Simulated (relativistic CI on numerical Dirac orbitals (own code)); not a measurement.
# Electric-dipole lines of Cf23+

Method of calculation: Dirac-Coulomb-Breit CI, separate exchange-only KLI orbitals for each configuration, model QED, unscaled Slater integrals (own radial code, finite nucleus).

CI space (outside the closed core [Kr] 4d10 4f14): 5s2.5p6.5d7, 5s2.5p6.5d6.5f, 5s2.5p5.5d8, 5s2.5p6.5d6.6s, 5s2.5p4.5d9, 5s2.5p6.5d6.5g, 5s.5p6.5d8, 5s2.5p6.5d6.6p, 5s2.5p6.5d5.6s2, 5s2.5p6.5d5.5f.6s, 5s2.5p6.5d6.6d, 5p6.5d9, 5s2.5p6.5d5.6p2, 5s2.5p6.5d6.7s, 5s.5p5.5d9, 5s.5p6.5d6.6s2. Levels of other configurations are missing.

| λ vac (Å) | Lower | Upper | A (s⁻¹) | E lower (eV) | E upper (eV) |
| --- | --- | --- | --- | --- | --- |
| 81.788 | 5s2.5p6.5d7 4F_7/2 [4] | 5s2.5p6.5d6.5f 2G°_7/2 [186] | 1.99e+10 | 14.223 | 165.816 |
| 82.239 | 5s2.5p6.5d7 4F_7/2 [4] | 5s2.5p6.5d6.5f 2F°_7/2 [179] | 2.52e+10 | 14.223 | 164.983 |
| 82.297 | 5s2.5p6.5d7 4F_7/2 [4] | 5s2.5p6.5d6.5f 4G°_9/2 [177] | 1.27e+10 | 14.223 | 164.878 |
| 82.301 | 5s2.5p6.5d7 4P_5/2 [7] | 5s2.5p6.5d6.5f 4F°_7/2 [200] | 5.89e+10 | 16.885 | 167.533 |
| 82.531 | 5s2.5p6.5d7 4F_7/2 [4] | 5s2.5p6.5d6.5f 2G°_9/2 [175] | 1.51e+10 | 14.223 | 164.450 |
| 82.564 | 5s2.5p6.5d7 4F_7/2 [4] | 5s2.5p6.5d6.5f 2F°_7/2 [174] | 2.24e+10 | 14.223 | 164.391 |
| 82.626 | 5s2.5p6.5d7 4P_3/2 [6] | 5s2.5p6.5d6.5f 2F°_5/2 [193] | 3.25e+10 | 16.383 | 166.438 |
| 82.736 | 5s2.5p6.5d7 4P_3/2 [6] | 5s2.5p6.5d6.5f 4F°_3/2 [189] | 4.50e+10 | 16.383 | 166.238 |
| 82.820 | 5s2.5p6.5d7 4P_3/2 [6] | 5s2.5p6.5d6.5f 2F°_5/2 [187] | 3.50e+10 | 16.383 | 166.087 |
| 82.835 | 5s2.5p6.5d7 4P_5/2 [7] | 5s2.5p6.5d6.5f 2F°_5/2 [194] | 4.11e+10 | 16.885 | 166.562 |
| 82.912 | 5s2.5p6.5d7 2H_9/2 [5] | 5s2.5p6.5d6.5f 2G°_7/2 [186] | 3.28e+10 | 16.278 | 165.816 |
| 82.915 | 5s2.5p6.5d7 2P_3/2 [2] | 5s2.5p6.5d6.5f 2F°_5/2 [71] | 1.76e+10 | 2.690 | 152.221 |
| 83.186 | 5s2.5p6.5d7 4F_7/2 [4] | 5s2.5p6.5d6.5f 4H°_9/2 [171] | 5.62e+10 | 14.223 | 163.267 |
| 83.275 | 5s2.5p6.5d7 4F_7/2 [4] | 5s2.5p6.5d6.5f 4F°_5/2 [168] | 4.13e+10 | 14.223 | 163.109 |
| 83.286 | 5s2.5p6.5d7 2H_11/2 [9] | 5s2.5p6.5d6.5f 2H°_9/2 [199] | 2.89e+10 | 18.581 | 167.445 |
| 83.376 | 5s2.5p6.5d7 2H_9/2 [5] | 5s2.5p6.5d6.5f 2F°_7/2 [179] | 2.52e+10 | 16.278 | 164.983 |
| 83.435 | 5s2.5p6.5d7 2H_9/2 [5] | 5s2.5p6.5d6.5f 4G°_9/2 [177] | 2.77e+10 | 16.278 | 164.878 |
| 83.539 | 5s2.5p6.5d7 2H_9/2 [5] | 5s2.5p6.5d6.5f 4H°_11/2 [176] | 7.74e+10 | 16.278 | 164.692 |
| 83.583 | 5s2.5p6.5d7 4F_9/2 [1] | 5s2.5p6.5d6.5f 2I°_11/2 [57] | 9.16e+10 | 0.000 | 148.336 |
| 83.621 | 5s2.5p6.5d7 2H_11/2 [9] | 5s2.5p6.5d6.5f 2K°_13/2 [195] | 7.40e+10 | 18.581 | 166.850 |
| 83.902 | 5s2.5p6.5d7 2D_5/2 [3] | 5s2.5p6.5d6.5f 2F°_5/2 [71] | 4.80e+10 | 4.448 | 152.221 |
| 83.920 | 5s2.5p6.5d7 2D_5/2 [3] | 5s2.5p6.5d6.5f 4G°_7/2 [70] | 6.12e+10 | 4.448 | 152.189 |
| 84.004 | 5s2.5p6.5d7 2F_7/2 [10] | 5s2.5p6.5d6.5f 4F°_5/2 [197] | 3.06e+10 | 19.728 | 167.321 |
| 84.009 | 5s2.5p6.5d7 2H_11/2 [9] | 5s2.5p6.5d6.5f 4I°_13/2 [188] | 1.92e+10 | 18.581 | 166.164 |
| 84.105 | 5s2.5p6.5d7 4F_7/2 [4] | 5s2.5p6.5d6.5f 4G°_7/2 [155] | 2.36e+10 | 14.223 | 161.639 |
| 84.146 | 5s2.5p6.5d7 2P_3/2 [2] | 5s2.5p6.5d6.5f 2F°_5/2 [61] | 3.20e+10 | 2.690 | 150.034 |
| 84.408 | 5s2.5p6.5d7 2H_11/2 [9] | 5s2.5p6.5d6.5f 4H°_9/2 [184] | 2.11e+10 | 18.581 | 165.468 |
| 84.454 | 5s2.5p6.5d7 2D_5/2 [3] | 5s2.5p6.5d6.5f 2D°_3/2 [64] | 3.69e+10 | 4.448 | 151.255 |
| 84.467 | 5s2.5p6.5d7 4F_9/2 [1] | 5s2.5p6.5d6.5f 4F°_9/2 [51] | 3.22e+10 | 0.000 | 146.785 |
| 84.661 | 5s2.5p6.5d7 4F_9/2 [1] | 5s2.5p6.5d6.5f 2G°_9/2 [49] | 3.93e+10 | 0.000 | 146.448 |
| 84.748 | 5s2.5p6.5d7 2H_11/2 [9] | 5s2.5p6.5d6.5f 4G°_9/2 [177] | 4.11e+10 | 18.581 | 164.878 |
| 85.119 | 5s2.5p6.5d7 2H_9/2 [5] | 5s2.5p6.5d6.5f 4H°_9/2 [157] | 1.55e+10 | 16.278 | 161.938 |
| 85.294 | 5s2.5p6.5d7 2H_9/2 [5] | 5s2.5p6.5d6.5f 4G°_7/2 [155] | 3.40e+10 | 16.278 | 161.639 |
| 85.354 | 5s2.5p6.5d7 2P_3/2 [2] | 5s2.5p6.5d6.5f 4D°_3/2 [56] | 3.88e+10 | 2.690 | 147.948 |
| 85.681 | 5s2.5p6.5d7 4P_5/2 [7] | 5s2.5p6.5d6.5f 4D°_3/2 [154] | 5.22e+10 | 16.885 | 161.590 |
| 85.941 | 5s2.5p6.5d7 4F_9/2 [1] | 5s2.5p6.5d6.5f 4F°_7/2 [45] | 4.24e+10 | 0.000 | 144.267 |
| 86.056 | 5s2.5p6.5d7 2P_3/2 [2] | 5s2.5p6.5d6.5f 2F°_5/2 [50] | 2.25e+10 | 2.690 | 146.764 |
| 86.852 | 5s2.5p6.5d7 4F_9/2 [1] | 5s2.5p6.5d6.5f 4G°_9/2 [40] | 9.69e+09 | 0.000 | 142.753 |
| 87.573 | 5s2.5p6.5d7 4F_9/2 [1] | 5s2.5p6.5d6.5f 4F°_7/2 [37] | 2.85e+10 | 0.000 | 141.579 |
| 89.367 | 5s2.5p6.5d7 2D_5/2 [3] | 5s2.5p5.5d8 2D°_5/2 [41] | 1.70e+10 | 4.448 | 143.184 |
| 91.426 | 5s2.5p6.5d7 4F_9/2 [1] | 5s2.5p5.5d8 4D°_7/2 [25] | 3.39e+10 | 0.000 | 135.612 |
| 92.397 | 5s2.5p6.5d7 2H_11/2 [9] | 5s2.5p5.5d8 2G°_9/2 [74] | 3.22e+10 | 18.581 | 152.767 |
| 92.779 | 5s2.5p6.5d7 4F_7/2 [4] | 5s2.5p5.5d8 4D°_5/2 [55] | 1.70e+10 | 14.223 | 147.857 |
| 93.319 | 5s2.5p6.5d7 4F_9/2 [1] | 5s2.5p5.5d8 4F°_9/2 [22] | 2.00e+10 | 0.000 | 132.861 |
| 94.530 | 5s2.5p6.5d7 2H_9/2 [5] | 5s2.5p5.5d8 4G°_9/2 [53] | 1.18e+10 | 16.278 | 147.436 |

Terms are leading LS components. Brackets give the number of a level in order of energy, since labels repeat. The list gives strong lines, with weight on those to low levels, without lines whose two gauges differ by over a factor of 2.5, among the lowest 200 of 2878 levels, so that lines to higher ones, which can be the strongest, are missing. Levels whose partners in the same complex of configurations lie outside the list can be far off, and so can their lines. Rates are taken at the computed energies, electric ones in the length gauge.

At this charge energies of transitions that change n are usually good to better than 1 %, and those within a shell (Δn = 0) to a few per cent. Terms inside the open d or f shell come out 10 to 20 % too wide with unscaled integrals.

LS names give the leading component of a level, which can be under half, so a name can repeat, a term be missing and a line seem to break the LS rules.

Timing: the run behind this took 2.7 s on one thread (processor not recorded).
